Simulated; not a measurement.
Reactions of FH8NSi3, SMILES `N[SiH](F)[SiH2][SiH3]`.

Program: an electronic-structure code. Geometries: PBE0-D4/def2-TZVP. ΔE: electronic, gas phase. CBS: MP2 limit from def2 TZ/QZ plus the TZ coupled-cluster correction, frozen cores. This one scheme is used for every species. Functionals use def2-TZVPP. Elements past krypton have def2 core potentials. For Br, Ge, Sn outer-core shells are correlated without core-valence functions, which leaves a few kJ/mol of doubt a bond. Scalar relativity is left out up to krypton. Each species was taken in one conformer, which may not be the lowest.

| reaction | CCSD(T)/CBS(def2) (kcal/mol) |
| --- | --- |
| `N[SiH](F)[SiH2][SiH3]` + `[OH][Sn][Br]` → `N[SiH](O)[SiH2][SiH3]` + `[F][Sn][Br]` | 1.9 |
| `N[SiH](F)[SiH2][SiH3]` + BH₃ → `B[SiH2][SiH](N)F` + SiH₄ | 3.7 |
| `N[SiH](F)[SiH2][SiH3]` + `[NH2][GeH2][OH]` → `[NH2][GeH2][O][SiH](N)F` + `[SiH3][SiH3]` | ? |
| `N[SiH](F)[SiH2][SiH3]` + HCl → `F[SiH](Cl)[SiH2][SiH3]` + NH₃ | ? |
| `N[SiH](F)[SiH2][SiH3]` + `CBO` → `CBO[SiH2][SiH3]` + `N[SiH2]F` | -17.8 |
| `N[SiH](F)[SiH2][SiH3]` → `N[Si]F` + `[SiH3][SiH3]` | 31.3 |
| `N[SiH](F)[SiH2][SiH3]` + H–F → `N[SiH](F)[SiH2]F` + SiH₄ | -25.8 |
| `N[SiH](F)[SiH2][SiH3]` → `F[SiH2][SiH3]` + `N[SiH]` | 45.6 |
| `N[SiH](F)[SiH2][SiH3]` + `CBO` → `CBO[SiH](N)F` + `[SiH3][SiH3]` | -27.1 |
| `N[SiH](F)[SiH2][SiH3]` + `[OH][SnH3]` → `N[SiH](F)[O][SnH3]` + `[SiH3][SiH3]` | ? |

(1) Fill in the missing values. (Best estimate.)

Largest T1 diagnostic: 0.015, for `N[SiH]`.

Answers

(1) The program gave: `N[SiH](F)[SiH2][SiH3]` + `[NH2][GeH2][OH]` → `[NH2][GeH2][O][SiH](N)F` + `[SiH3][SiH3]`: -35.7 kcal/mol; `N[SiH](F)[SiH2][SiH3]` + HCl → `F[SiH](Cl)[SiH2][SiH3]` + NH₃: -8.6 kcal/mol; `N[SiH](F)[SiH2][SiH3]` + `[OH][SnH3]` → `N[SiH](F)[O][SnH3]` + `[SiH3][SiH3]`: -35.2 kcal/mol.

Wall times of runs on species here (2 to 14 atoms): PBE0-D4/def2-TZVPP single point (24 runs), 0.15 to 6 s each on 2 to 4 threads, plus one NVIDIA H100 GPU for 3 of the runs; PBE0-D4/def2-TZVP vibrational analysis (17 runs), 1.2 s to 4.3 min each on 2 to 4 threads. They ran on various AMD EPYC, Arm Neoverse and Intel Xeon processors (where recorded). Some hosts and some GPUs were shared, so the times are rough. The program was a development build.
